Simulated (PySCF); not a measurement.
# Unknown compound

Molecular formula: C7H6. Simulated spectra:

$^{1}$H NMR (300 MHz, computed): δ 7.81 (s, 1H), 4.58 (d, 1H), 2.63 (s, 3H), 2.19 (d, 1H).

$^{13}$C{$^{1}$H} NMR (computed): δ 154.8, 136.5, 135.2, 88.4, 78.7, 63.7, 13.8.

PySCF 2.14.0 with density-fitted response routines calculation with shielding tensors at PBE0/pcSseg-1 (GIAO) and GFN2-xTB structure; no solvent model, averaged over atoms made equivalent by symmetry, fast rotation or ring inversion, no relativistic terms, one conformer.

References, each an isolated molecule treated in the same way: TMS for $^{1}$H (σ = 31.72 ppm) and $^{13}$C (σ = 186.93 ppm).

Problem. Which of these isomers gave the spectra?
A. C#C/C=C/C1=CC1
B. C#C/C=C1C=C/1C
C. c1ccc2c(c1)C2

Solution. B. 

1. Rings plus π bonds: 5 (1 ring in the answer).
2. 7 carbon signals for 7 carbons: no two carbons are equivalent.
3. Carbon types of the structure: 3 × C, 3 × CH, 1 × CH3, which accounts for all hydrogens.
4. δC 154.8, 136.5: fully substituted alkene carbon; the olefinic region.
5. δC 135.2, 63.7: alkene CH.
6. δC 88.4: alkyne carbon; sp carbons lie upfield of alkene carbons because the cylindrical π system leaves one tensor component strongly shielded.
7. δC 78.7: terminal alkyne carbon; sp carbons lie upfield of alkene carbons because the cylindrical π system leaves one tensor component strongly shielded.
8. δH 7.81, 4.58: hydrogen on an alkene CH; a vinylic proton, deshielded by the sp2 carbon and the C=C anisotropy.

The others: C#C/C=C/C1=CC1 would give 5 signals for carbon-bound and other non-exchanging H, not 4; c1ccc2c(c1)C2 would give 4 carbon signals, not 7.

Shifts are as computed. Against solution values, carbons near 30 ppm lie about +3 ppm off and those near 130 ppm about +5 ppm. Of 1211 compounds with measured shifts, 218 miss one by over three times the rms of a fit or turn the order of signals round; such compounds aren't used in these exercises. No couplings were computed; multiplicities are counted from neighbouring protons, with m where these are inequivalent, close in shift, in a saturated or five-membered ring or joined by F or P, and br s for small geminal =CH2 splittings.

Run times: 3 timed runs behind this (PBE0/pcSseg-1 NMR shielding; inputs of 13 atoms) needed 13 to 59 s of wall time each, on one thread (processor not recorded).
